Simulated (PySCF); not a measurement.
## C₆ coefficients of unlike pairs at PBE

Calculated with PySCF 2.14 from the dipole response of each species, C₆(A,B) = (3/π) ∫ α_A(iu) α_B(iu) du, in atomic units, from isotropic polarisabilities. For ions this is the dispersion term alone; charge-induced terms of lower order in 1/R come first.

```
species                configuration                                                                                              basis      relativity  α (bohr³)  C₆ (like pair)
   Re³⁺           [Xe] 4f14 5d4 (5D)  aug-cc-pVTZ-PP with one added diffuse shell each of s, p, d, f, g type with ECP60MDF (7s7p6d4f3g)  core potential      7.481           38.91
      P            [Ne] 3s2 3p3 (4S)                                                                       aug-cc-pV(Q+d)Z (7s6p5d3f2g)            none      27.68           206.3
      S            [Ne] 3s2 3p4 (3P)                                                                             def2-TZVPPD (6s6p4d1f)            none      20.83           143.9
   Rn³⁺  [Xe] 4f14 5d10 6s2 6p3 (4S)                                                                   aug-cc-pwCVTZ-DK3 (11s10p8d5f1g)   spin-free X2C      11.09           80.62
```

Estimate C₆ for Rn³⁺ with Re³⁺.

The integral gives 55.92. The combination rule 2 C_A C_B / (C_A α_B/α_A + C_B α_A/α_B) gives 55.98 and the geometric mean 56.01.

No spin-orbit coupling is included, so Rn³⁺, close to jj coupling, stand for model states.

The other pairs:

```
   pair     C₆
Rn³⁺, S  101.8
P, Re³⁺  80.28
S, Re³⁺  69.71
Rn³⁺, P  117.7
   S, P  171.5
```
